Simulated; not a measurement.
The mendelevium ion Md71+, 30 electrons, occupied as [Ar] 3d10 4s2.

All-electron calculation, scalar-relativistic Kohn-Sham, exchange-only LDA, spin-polarised, spherical densities, point nucleus. Program: a radial shooting solver on a logarithmic mesh with Libxc functionals.

Energy parts (eV):
| part | energy |
|---|---|
| total | -840132.64 |
| kinetic | 1066356.50 |
| electron-nucleus | -2016040.40 |
| Hartree | 118991.73 |
| exchange | -9440.46 |

Orbitals (lengths in bohr, moments of r in powers of bohr):
| orbital | occ. | eigenvalue (eV) | <r^2> |
|---|---|---|---|
| 1s | 2 | -151461.0 | 0.0001977 |
| 2s | 2 | -33226.90 | 0.002907 |
| 2p | 6 | -27479.81 | 0.002757 |
| 3s | 2 | -11922.25 | 0.01811 |
| 3p | 6 | -10336.95 | 0.01999 |
| 3d | 10 | -9230.351 | 0.01651 |
| 4s | 2 | -5931.676 | 0.06889 |

The highest occupied level is 4s at -5931.7 eV. The density falls to 0.001 e/bohr^3 at r = 0.62 bohr. For comparison, the ionisation energy in NIST's Atomic Spectra Database is 5930 eV (theoretical). In exact Kohn-Sham theory the highest level is minus the ionisation energy, but local and semilocal functionals leave it too shallow, through self-interaction and a potential that decays too fast; potentials with the right tail come closer.

Beside tabulated values, note that scalar-relativistic runs lack spin-orbit coupling.

Timing: the run behind this took 0.16 s (wall time) on one thread (processor not recorded).
